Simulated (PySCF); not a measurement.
# Removal energies of No⁸⁴⁺ from EOM-IP-GCCSD

Reference: closed-shell No⁸⁴⁺, [Ar]; one electron is removed. Calculated with PySCF 2.14, two-component X2C-1e with screened spin-orbit coupling, an uncontracted even-tempered set (17 s from 13 bohr⁻², ratio 2.6; 15 p from 17 bohr⁻², ratio 2.6; 5 d from 17 bohr⁻², ratio 2.8; 3 f from 250 bohr⁻², ratio 2.8); frozen [Ne]; the 60 highest virtual spinors dropped; of the others 54 kept and the rest restored at second order. No Breit or QED terms. Binding energies in eV.

```tsv
level	Koopmans
3s1/2	14561.6
3p1/2	14194.9
3p3/2	12429.0
```

(1) How does correlation move these levels?

One-hole weights below 0.9, a sign of mixing with satellites: 3s1/2 (0.69).

For comparison, the ionisation energy of No⁸⁴⁺ is 12420 ± 200 eV (theoretical estimate listed by NIST; NIST Atomic Spectra Database, ionization energies).

Results:

(1) 3s1/2: second order 14546.3, EOM-CCSD 14523.8; 3p1/2: second order 14193.6, EOM-CCSD 14193.4; 3p3/2: second order 12430.6, EOM-CCSD 12431.0.
